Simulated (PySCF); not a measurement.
Job file and geometry (Å, from GFN2-xTB) of an NMR shielding run on SMILES [H]/N=[CH]/[GaH2-][N+]#C[CH2][GeH3], C3H9GaGeN2, PySCF, GIAO PBE0/pcSseg-1 NMR shielding, non-relativistic, gas phase; density fitting, a coarse starting grid and PySCF grid level 2 are the driver's defaults:

```
$ OMP_NUM_THREADS=1 python probes_run.py task.json out

{"job": {"kind": "nmr", "xc": "PBE0", "basis": "pcSseg-1"}, "charge": 0, "multiplicity": 1}
N      0.807674    -0.935553     0.665613
C      1.941906    -0.365873     0.572389
Ga     2.285964     1.331979    -0.498858
N      0.516629     1.463271    -1.321411
C     -0.527350     0.970082    -1.272814
C     -1.788088     0.379324    -1.193009
Ge    -1.832567    -1.020101     0.266339
H      0.798967    -1.785422     1.245417
H      2.796042    -0.829018     1.105968
H      2.378807     2.639138     0.305947
H      3.233902     1.174890    -1.699577
H     -2.544004     1.131834    -0.964495
H     -2.038638    -0.109417    -2.135399
H     -1.180533    -2.281149    -0.167932
H     -3.330188    -1.301745     0.249233
H     -1.526122    -0.453294     1.602616
```

Q: What does the program print?

A: 
```
coarse grid: 62864 points
cycle   1  E = -4229.6631717040  dE = -5.184e-01  |g| = 1.292e+00  |ddm| = 3.873e+00
cycle   2  E = -4229.5208622676  dE =  1.423e-01  |g| = 1.527e+00  |ddm| = 1.331e+00
cycle   3  E = -4229.7610559339  dE = -2.402e-01  |g| = 4.030e-01  |ddm| = 9.460e-01
cycle   4  E = -4229.7926148034  dE = -3.156e-02  |g| = 1.239e-01  |ddm| = 2.786e-01
cycle   5  E = -4229.7951262218  dE = -2.511e-03  |g| = 3.248e-02  |ddm| = 8.589e-02
cycle   6  E = -4229.7953148529  dE = -1.886e-04  |g| = 9.672e-03  |ddm| = 2.586e-02
cycle   7  E = -4229.7953337090  dE = -1.886e-05  |g| = 2.717e-03  |ddm| = 7.671e-03
cycle   8  E = -4229.7953347354  dE = -1.026e-06  |g| = 5.462e-04  |ddm| = 1.677e-03
final grid: 130288 points
cycle   9  E = -4229.7953301693  dE =  5.170e-08  |g| = 8.817e-04  |ddm| = 1.933e-03
cycle  10  E = -4229.7953296086  dE =  5.607e-07  |g| = 1.854e-03  |ddm| = 1.595e-03
cycle  11  E = -4229.7953303127  dE = -7.041e-07  |g| = 2.322e-04  |ddm| = 1.106e-03
cycle  12  E = -4229.7953303205  dE = -7.796e-09  |g| = 2.399e-05  |ddm| = 1.416e-04
cycle  13  E = -4229.7953303206  dE = -1.019e-10  |g| = 1.055e-05  |ddm| = 2.504e-05
converged SCF energy = -4229.7953303206

GIAO shielding tensors (ppm)
atom      isotropic    diamagn.    paramagn.     s11        s22        s33       span
  0 N     -123.006     327.905    -450.911   -406.033   -134.508    171.522    577.554
  1 C      -37.032     255.810    -292.842   -169.638    -71.691    130.233    299.870
  2 Ga    1541.680    2636.872   -1095.193   1490.062   1534.562   1600.414    110.352
  3 N       39.933     339.401    -299.467   -119.146    -55.762    294.708    413.854
  4 C       44.639     267.623    -222.985    -83.602    -57.655    275.172    358.774
  5 C      189.831     256.113     -66.283    175.488    183.545    210.458     34.970
  6 Ge    1547.839    2753.740   -1205.901   1427.631   1588.749   1627.136    199.506
  7 H       20.930      32.820     -11.890     13.622     23.529     25.638     12.016
  8 H       21.604      29.444      -7.840     18.787     21.563     24.463      5.675
  9 H       27.628      28.714      -1.087     21.169     23.486     38.228     17.059
 10 H       27.691      28.513      -0.823     21.107     23.371     38.594     17.487
 11 H       29.626      29.011       0.615     24.053     27.863     36.963     12.910
 12 H       29.616      28.844       0.773     24.477     27.696     36.676     12.199
 13 H       26.723      29.860      -3.137     20.364     22.606     37.199     16.836
 14 H       27.537      28.290      -0.752     20.432     22.486     39.694     19.262
 15 H       26.810      29.783      -2.973     20.419     23.102     36.908     16.489
```

Relativistic effects, spin–orbit coupling among them, are left out; they matter for Ga, Ge and for the light atoms bonded to it.

Size and cost of the density-fitted run: 212 basis functions, 100 s wall time on 1 thread of an Arm Neoverse N1, shared host; peak memory 1.1 GiB.
